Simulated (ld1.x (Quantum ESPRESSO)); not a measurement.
# Transferability test, PAW potential for Ni (Z = 28)

nickel (Ni), PAW, made with ld1.x (Quantum ESPRESSO) 7.5 (PBE, scalar-relativistic). Core [Ne] 3s2, reference 3p6 3d8 4s2 4p0. Waves: 4s (bound): rcut 2.15, rcutus 2.35 bohr; 4s channel at 0.4 Ry: rcut 2.15, rcutus 2.35 bohr; 3p (bound): rcut 1.10, rcutus 1.25 bohr; 4p (bound, empty): rcut 1.10, rcutus 1.25 bohr; 3d (bound): rcut 0.70, rcutus 0.80 bohr; 3d channel at 1.3 Ry: rcut 0.70, rcutus 0.80 bohr. Local part: all-electron potential smoothed inside 0.75 bohr (lloc = -1). Core correction: Bessel-smoothed model core inside 0.50 bohr. Augmentation charge: BESSEL, radius 0.70 bohr.

Energies are relative to the spin-unpolarised reference configuration 3p6 3d8 4s2 4p0; without spin polarisation the order of configurations can differ from experiment.

Its overlap operator is not positive definite in a basis up to 400 Ry (lowest eigenvalue s -0.21, p -0.44), so the file is unfit for use: the generalised eigenproblem breaks down once the basis is large enough, and its test numbers describe a broken file.

```
valence configuration  charge  ΔE all-electron (eV)  error AE − PS (meV)
      3p6 3d8 4s1 4p0      +1                 9.322                  +36
      3p6 3d8 4s0 4p0      +2                26.673                 +306
      3p6 3d7 4s0 4p0      +3                64.140                 +241
      3p6 3d7 4s2 4p0      +1                16.120                  +71
  3p6 3d8.5 4s1.5 4p0       0                -1.183                  +26
      3p6 3d8 4s1 4p1       0                 4.596                  +56
      3p6 3d7 4s2 4p1       0                10.545                  +29
```

The ghost test of this file was not conclusive.

Cost: the calculation behind this took 2.4 s of wall time on one thread (processor not recorded).
